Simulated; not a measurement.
CClGeN, SMILES `N#[C][Ge][Cl]` (charge 0, multiplicity 1).

Z-matrix (Å, degrees):
```
C
N 1 1.1562
Ge 1 2.0016 2 171.87
Cl 3 2.1906 1 95.85 2 -179.92
```
Charge 0, multiplicity 1.

Problem. Give the natural occupations of the active orbitals, the CASSCF energy and the corrected energy for frozen-core fic-MRCISD+Q@CASSCF(6e,6o)/cc-pVTZ // B3LYP-D3(BJ)/def2-TZVP.

Solution. 
- natural occupations = 1.98, 1.94, 1.94, 0.06, 0.06, 0.02
- CASSCF energy = -2627.4196 Ha
- corrected energy = -2628.0126 Ha
- weight of the reference = 0.865
